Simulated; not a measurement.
Reactions of `C=C[CH2][SnH2][F]`.

Isolated molecules relaxed with PBE0-D4/def2-TZVP; ΔE leaves out vibrations. CCSD(T)/CBS adds triple-zeta CCSD(T) − MP2 to the extrapolated MP2 energy (def2 sets, frozen cores). This one scheme is used for every species. Functionals use def2-TZVPP. B3LYP here is the variant with VWN-RPA as its local correlation; programs differ in this. Triplets are unrestricted, without spin–orbit coupling. def2 core potentials past Kr. For Sn outer-core shells are correlated without core-valence functions, which leaves a few kJ/mol of doubt a bond. One conformer a species, not always the lowest.

```
                                                   reaction  B3LYP-D4 (kcal/mol)  B2PLYP (kcal/mol)  CCSD(T)/CBS(def2) (kcal/mol)
          `C=C[CH2][SnH2][F]` + H₂ → `C=C[CH2][SnH3]` + H–F                 11.4               10.8                          10.2
      `C=C[CH2][SnH2][F]` + NH₃ → `[NH2][SnH2][F]` + `C=CC`                 -4.1               -5.2                          -3.6
     `C=C[CH2][SnH2][F]` + HCl → `[F][SnH2][CH2]Cl` + `C=C`                 11.2               10.8                          11.5
`C=C[CH2][SnH2][F]` + `BNC` → `BN(C)C=C` + `[CH3][SnH2][F]`                 -1.4               -1.5                          -1.2
`C=C[CH2][SnH2][F]` → `C=[CH][SnH2][F]` + `[CH2]` (triplet)                106.2              105.1                         107.5
```

Largest T1 diagnostic: 0.013, for `[NH2][SnH2][F]`.

Wall-clock times of runs on species here (2 to 13 atoms): PBE0-D4/def2-TZVPP single point (15 runs), 0.05 to 3.6 s each; B3LYP-D4/def2-TZVPP single point (15 runs), 0.1 to 6 s each; PBE0-D4/def2-TZVP relaxation (15 runs), 0.15 to 50 s each; PBE0-D4/def2-TZVP vibrational analysis (14 runs), 0.15 s to 13 min each. They ran on 2 to 4 threads of various AMD EPYC, Arm Neoverse and Intel Xeon processors (where recorded). Some hosts were shared, and the program was a development build.
